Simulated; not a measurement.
Pm I, configuration [Xe] 4f5 6s1.5 7s0.5 (fractional occupations, a model configuration).

Calculated with a radial shooting solver on a logarithmic mesh with Libxc functionals: Dirac Kohn-Sham, PBEsol, spin-unpolarised, spherical densities, point nucleus; open shells fill j = l - 1/2 first.

Energy parts (eV):
total: -272753.54
kinetic: 294947.96
electron-nucleus: -667415.60
Hartree: 105863.91
exchange-correlation: -6149.81

Orbitals (lengths in bohr, moments of r in powers of bohr; r(90%) holds 90 % of the orbital's charge):
| orbital | occ. | eigenvalue (eV) | r(90%) | small-component weight |
|---|---|---|---|---|
| 1s1/2 | 2 | -44962.88 | 0.0419 | 5.13e-02 |
| 2s1/2 | 2 | -7308.306 | 0.153 | 1.12e-02 |
| 2p1/2 | 2 | -6921.301 | 0.136 | 1.13e-02 |
| 2p3/2 | 4 | -6361.418 | 0.144 | 1.05e-02 |
| 3s1/2 | 2 | -1594.373 | 0.382 | 3.50e-03 |
| 3p1/2 | 2 | -1428.466 | 0.375 | 3.44e-03 |
| 3p3/2 | 4 | -1315.907 | 0.393 | 3.24e-03 |
| 3d3/2 | 4 | -1027.457 | 0.366 | 3.12e-03 |
| 3d5/2 | 6 | -1003.055 | 0.371 | 3.06e-03 |
| 4s1/2 | 2 | -317.8715 | 0.853 | 1.10e-03 |
| 4p1/2 | 2 | -254.7864 | 0.886 | 1.03e-03 |
| 4p3/2 | 4 | -230.1761 | 0.927 | 9.54e-04 |
| 4d3/2 | 4 | -126.4375 | 1.03 | 7.97e-04 |
| 4d5/2 | 6 | -122.0664 | 1.04 | 7.77e-04 |
| 4f5/2 | 5 | -3.8944 | 1.87 | 4.02e-04 |
| 4f7/2 | 0 | -3.4270 | 1.92 | 3.93e-04 |
| 5s1/2 | 2 | -43.4091 | 2.08 | 2.31e-04 |
| 5p1/2 | 2 | -26.5664 | 2.39 | 1.80e-04 |
| 5p3/2 | 4 | -23.2838 | 2.53 | 1.62e-04 |
| 6s1/2 | 1.5 | -4.6536 | 6.10 | 2.74e-05 |
| 6p1/2 | 0 | -2.1855 | 8.37 | 1.55e-05 |
| 6p3/2 | 0 | -1.9629 | 8.99 | 1.39e-05 |
| 7s1/2 | 0.5 | -0.8518 | 16.9 | 3.16e-06 |

The highest occupied level is 7s1/2 at -0.852 eV. The configuration is held as typed, so some empty levels lie below it. Summed over all electrons, <r^2> = 151.8 bohr^2, which gives a Langevin (diamagnetic) susceptibility term of -120 x 10^-6 cm^3/mol.

The run behind this took 0.27 s on one thread (processor not recorded).
